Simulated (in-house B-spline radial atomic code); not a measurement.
**Solving the quasi-particle equation for 6s up of Fr IX (Fr8+)**

Configuration [Xe] 4f14 5d10 6s1, highest spin, start PBE; correlation leaves out the 12 deepest shells. Computed with an all-electron radial atomic-structure program (B-spline basis): all electrons, scalar-relativistic (spin-free one-electron X2C), finite nucleus, each spin shell either full or empty, empty states to l = 9 with an (l + 1/2)⁻⁴ tail; G0W0 by contour deformation at full frequency.

At the mean-field level ε = -116.871 eV the matrix elements are Σx = -26.178 eV, v_xc = -22.107 eV and Σc(ε) = -2.451 eV, and the slope of the correlation self-energy is dΣc/dω = -0.0250. The quasi-particle energy solves E = ε + Σx − v_xc + Σc(E).

(1) What does the linearised equation give?

(2) How does that compare with the full solution and with static screening?

Results:

(1) Z = 1/(1 − dΣc/dω) = 1/1.0250 = 0.9756. The first-order shift is Σx − v_xc + Σc(ε) = -26.178 − (-22.107) + (-2.451) = -6.522 eV, so E ≈ ε + Z × shift = -116.871 + 0.9756 × (-6.522) = -123.234 eV.

(2) Solving the equation at full frequency dependence gives E = -123.242 eV, where Σc = -2.299 eV and the weight is 0.978; the linearised value is off by 8 meV. Leaving Z out would give -123.393 eV. Static COHSEX puts -4.211 eV in place of Σc and gives -125.153 eV, 1.91 eV deeper.

The run behind this took 4.6 s of wall time on one thread of Arm Neoverse N1. The host was shared with other jobs, which can slow a run.
